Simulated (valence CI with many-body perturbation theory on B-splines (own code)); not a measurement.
**Questions on Bk⁹²⁺**

Level of theory: configuration interaction combined with many-body perturbation theory (CI+MBPT): three valence electrons over a frozen Dirac-Fock core [He], radial functions for each j: 11 s, 11 p, 9 d, 7 f, 5 g, 2 h, 1 i, with the one-electron correlation potential Σ1, the two-electron term Σ2, the three-electron term Σ3, Breit, model QED; selected CI, second order for the rest (own B-spline code, finite nucleus).

No measured spectrum was set against this ion. As an estimate, large intervals hold to a few tenths of a per cent, small ones and those within an open d or f shell to about a per cent.

Levels are named by their leading jj configuration (3d3/2^4 stands for four electrons in 3d with j = 3/2), which in mixed levels can hold well under half, so a name can repeat and another be missing.

Rates and lifetimes use the calculated energies. Strong lines usually hold to 10 to 20 %, long lifetimes can be off by a factor of two.

(1) What is the ground level?

(2) Where does the other parity begin?

(3) What is the ionisation energy?

(4) How well does LS coupling describe the low levels?

(5) Among levels below 28916 eV, which E1 lines absorb most strongly from the ground level?

Results:

(1) (2s^2 2p1/2) J=1/2, composition 100 % 2s²2p ²P°, g = 0.569.

(2) At (2s 2p1/2^2) J=1/2, 447 eV.

(3) 36143 eV; NIST lists 36200 ± 400 eV (theoretical).

(4) Among the lowest 20 levels the leading LS term, summed over configurations, holds 76 % on average. For single configurations the figures are 75 % in LS and 100 % in jj coupling. Terms mix most in the J = 1/2 level at 447 eV, where the leading one holds 46 %.

(5) to (2s^2 3d3/2) J=3/2 at 0.05514 nm, f = 0.471; to (2s 2p1/2 2p3/2) J=3/2 at 0.2140 nm, f = 0.293; to (2s 2p1/2 3p1/2) J=3/2 at 0.05863 nm, f = 0.186.

Time and hardware: the run behind this needed 1.9 min (wall time) on one thread of Arm Neoverse V2. The host was shared with other jobs, which can slow a run.
